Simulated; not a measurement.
Reactions of CH₆ClNSSi, SMILES `CN[SiH](S)Cl`.

Isolated molecules relaxed with PBE0-D4/def2-TZVP; ΔE leaves out vibrations. CBS: MP2 limit from def2 TZ/QZ plus the TZ coupled-cluster correction, frozen cores. This one scheme is used for every species. No spin–orbit coupling; open shells (•) take unrestricted orbitals. One conformer a species, not always the lowest.

Order these by ΔE at CCSD(T)/CBS, lowest first. (Estimate.)
A. `CN[SiH](S)Cl` → CH₃NH₂ + `S[Si]Cl`
B. `CN[SiH](S)Cl` + SiH₄ → `CN[SiH]([SiH3])Cl` + H₂S
C. `CN[SiH](S)Cl` → `C[NH]`• + `S[SiH]Cl`•
D. `CN[SiH](S)Cl` → `S[SiH2]Cl` + `C=N`
E. `CN[SiH](S)Cl` + NH₃ → `CN[SiH](N)S` + HCl
F. `CN[SiH](S)Cl` + H₂S → `S[SiH](S)Cl` + CH₃NH₂

F (+3.2 kcal/mol), E (+10.8 kcal/mol), B (+16.7 kcal/mol), D (+46.8 kcal/mol), A (+49.3 kcal/mol), C (+108.2 kcal/mol).

Largest T1 diagnostic: 0.014, for `S[SiH]Cl`•.

Wall times of runs on species here: PBE0-D4/def2-TZVP vibrational analysis (12 runs), 1.5 s to 6.6 min each. They ran on 2 to 4 threads of various AMD EPYC and Arm Neoverse processors (where recorded). Some shared hosts; development build.
